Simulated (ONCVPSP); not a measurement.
## Transferability test, ONCV potential for fermium (Fm)

ONCVPSP 4.0.1 input, shortened (lines: element, Z, core and valence counts, functional; n l f; lmax; l rc ep ncon nbas qcut; lloc lpopt rc5 dvloc0; l nproj debl; icmod fcfact rcfact), PBEsol, scalar-relativistic:

```
  Fm 100.00   13    5  -116133      upf
    1    0    2.00
    2    0    2.00
    2    1    6.00
    3    0    2.00
    3    1    6.00
    3    2   10.00
    4    0    2.00
    4    1    6.00
    4    2   10.00
    4    3   14.00
    5    0    2.00
    5    1    6.00
    5    2   10.00
    5    3   11.00
    6    0    2.00
    6    1    6.00
    6    2    1.00
    7    0    2.00
    3
    0    2.30    0.00    3    7    4.40
    1    1.60    0.00    4    8    5.50
    2    3.25    0.00    3    8    4.80
    3    1.05    0.00    4    8   11.70
    4    5    0.85    2.00
    0    2    1.40
    1    2    2.00
    2    1    1.20
    3    2    1.80
    3    4.00    1.45
```

Energies are relative to the spin-unpolarised reference configuration 5f11 6s2 6p6 6d1 7s2; without spin polarisation the order of configurations can differ from experiment.

| valence configuration | charge | ΔE all-electron (eV) | error AE − PS (meV) |
| --- | --- | --- | --- |
| 5f12 6s2 6p6 6d0 7s2 | 0 | -6.366 | -83 |
| 5f12 6s2 6p6 6d0 7s1 | +1 | 0.389 | -78 |
| 5f12 6s2 6p6 6d0 7s0 | +2 | 12.927 | -66 |
| 5f12 6s2 6p5 6d0 7s2 | +1 | 23.709 | -215 |

Levels in the configuration 5f12 6s2 6p6 6d0 7s1:

```json
{"level": "5f", "all-electron (eV)": "-11.835", "pseudo (eV)": "-11.817"}
{"level": "6s", "all-electron (eV)": "-67.045", "pseudo (eV)": "-66.647"}
{"level": "6p", "all-electron (eV)": "-31.832", "pseudo (eV)": "-31.862"}
{"level": "7s", "all-electron (eV)": "-9.558", "pseudo (eV)": "-9.542"}
```

Note: ghosts flagged at negative energy: s at -423.4 eV, p at -211.5 eV, d at -101.2 eV; GHOST(+) flagged for s at 73.1 eV. A true bound ghost makes a file unfit for plane-wave use.

The ONCVPSP run behind this took 7.3 s of wall time on one thread (processor not recorded).
